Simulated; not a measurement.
Q: The table gives one normalised radial function P(r) = r R(r) of At2+ in [Hg] 6p3 (r in bohr). Method: non-relativistic Kohn-Sham, LDA (Slater exchange, Perdew-Wang correlation), spin-polarised, spherical densities, point nucleus; open shells are filled with parallel spins first (spin-orbit coupling, left out, can overturn this in heavy ions); relativity is left out, which matters for an element this heavy; computed with a radial shooting solver on a logarithmic mesh with Libxc functionals.

r,P
0.0008007,0.0009
0.001253,0.0021
0.001961,0.0051
0.003095,0.0120
0.004844,0.0273
0.007642,0.0601
0.01196,0.1217
0.01887,0.2210
0.02954,0.3219
0.04623,0.3023
0.07294,-0.0134
0.1142,-0.4409
0.1801,-0.2081
0.2819,0.6127
0.4448,0.2332
0.6962,-1.0469
1.09,-1.0268
1.719,-0.2826
2.691,-0.0217
4.246,-0.0003
6.645,0.0000

Which n and l does it have? It may be an empty orbital.

A: n = 5, l = 1: the number of nodes gives n - l - 1 = 3, the rise at small r (about r^(l+1)) gives l, and the extent must fit the shell. The curve is that of 5p down; the table hardly tells the two spins apart. 5p down: eigenvalue -128.08 eV, 3 radial nodes at r = 0.0720, 0.202, 0.482 bohr, <r> = 0.933 bohr, 90 % of the charge inside 1.34 bohr.

Time and hardware: the calculation behind this needed 0.33 s (wall time) on one thread (processor not recorded).
